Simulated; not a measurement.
Values are calculated unless marked as measured or tabulated.
Species: Mo II. Configuration: [Kr] 4d5.

Level of theory: Dirac Kohn-Sham, LDA (Slater exchange, Perdew-Wang correlation), spin-unpolarised, spherical densities, finite nucleus; open shells fill j = l - 1/2 first; Fermi nuclear charge, rms radius 4.4091 fm (a radial shooting solver on a logarithmic mesh with Libxc functionals).

Energy parts (eV):
total: -110061.790
kinetic: 114088.855
electron-nucleus: -265765.866
Hartree: 44861.046
exchange-correlation: -3245.825

Orbitals (lengths in bohr, moments of r in powers of bohr; <r^-3> diverges for s and p1/2):
| orbital | occ. | eigenvalue (eV) | <r> | <r^-3> | <r^4> | small-component weight |
|---|---|---|---|---|---|---|
| 1s1/2 | 2 | -19791.67 | 0.03520 | - | 7.235e-06 | 2.34e-02 |
| 2s1/2 | 2 | -2801.061 | 0.1536 | - | 0.001339 | 4.80e-03 |
| 2p1/2 | 2 | -2579.240 | 0.1308 | - | 0.0008879 | 4.81e-03 |
| 2p3/2 | 4 | -2472.858 | 0.1354 | 2394 | 0.0009941 | 4.65e-03 |
| 3s1/2 | 2 | -481.7339 | 0.4295 | - | 0.06942 | 1.28e-03 |
| 3p1/2 | 2 | -397.2526 | 0.4239 | - | 0.07179 | 1.23e-03 |
| 3p3/2 | 4 | -379.7206 | 0.4345 | 399.7 | 0.07892 | 1.18e-03 |
| 3d3/2 | 4 | -229.7436 | 0.4135 | 58.34 | 0.08238 | 1.07e-03 |
| 3d5/2 | 6 | -226.4212 | 0.4170 | 55.62 | 0.08494 | 1.06e-03 |
| 4s1/2 | 2 | -71.1155 | 1.107 | - | 2.959 | 2.92e-04 |
| 4p1/2 | 2 | -47.0607 | 1.217 | - | 4.659 | 2.43e-04 |
| 4p3/2 | 4 | -44.5420 | 1.249 | 57.42 | 5.185 | 2.33e-04 |
| 4d3/2 | 4 | -10.7195 | 1.886 | 3.926 | 39.53 | 1.11e-04 |
| 4d5/2 | 1 | -10.5037 | 1.909 | 3.697 | 41.56 | 1.09e-04 |
| 4f5/2 | 0 | -0.9216 | 15.24 | 0.0008959 | 112400 | 1.29e-06 |
| 4f7/2 | 0 | -0.9216 | 15.24 | 0.0008958 | 112400 | 1.29e-06 |
| 5s1/2 | 0 | -10.1141 | 3.219 | - | 211.6 | 3.83e-05 |
| 5p1/2 | 0 | -6.1794 | 4.016 | - | 533.0 | 2.47e-05 |
| 5p3/2 | 0 | -5.9859 | 4.108 | 4.442 | 581.9 | 2.38e-05 |
| 5d3/2 | 0 | -2.0249 | 7.787 | 0.2474 | 8140 | 9.26e-06 |
| 5d5/2 | 0 | -2.0112 | 7.842 | 0.2378 | 8364 | 9.21e-06 |

The highest occupied level is 4d5/2 at -10.504 eV. The electron density at the nucleus is 9.045e+04 e/bohr^3. Summed over all electrons, <r^2> = 39.26 bohr^2, which gives a Langevin (diamagnetic) susceptibility term of -31.1 x 10^-6 cm^3/mol.

Run on one thread of a shared host, so times are rough (Arm Neoverse V2): 0.13 s of CPU time, 0.13 s wall, 15 iterations on 2314 mesh points.
